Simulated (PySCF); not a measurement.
Someone meant to run WB97X/3-21G (PySCF) on Br$_{3}$Zr (SMILES [Br][Zr]([Br])[Br]), doublet, at a GFN2-xTB geometry (such geometries of metal compounds can be far from the true shape) (the multiplicity is a formal guess) (all electrons, no relativity).

Here is a job for PySCF.
```python
from pyscf import gto, scf, dft

mol = gto.M(
    atom='''
Zr
Br 1 2.503365
Br 1 2.503365 2 102.450613
Br 1 2.503365 2 102.450613 3 -105.953463
''',
    basis='3-21g',
    charge=0,
    spin=1,
    verbose=3,
)

mf = dft.RKS(mol)
mf.xc = 'wb97x'
mf.kernel()
```

The log (banner, timings and long lists left out):

```
converged SCF energy = -11209.7441958969
```

Problem. What went wrong, and how is it mended?

Solution. A restricted method was typed for an open shell. The run ends without an error, but with the result of another method (restricted open-shell): -11209.74420 Eh against -11209.74443 Eh for the correct input (0.146 kcal/mol). Mend: use the unrestricted one.
```diff
-mf = dft.RKS(mol)
+mf = dft.UKS(mol)
 mf.xc = 'wb97x'
```
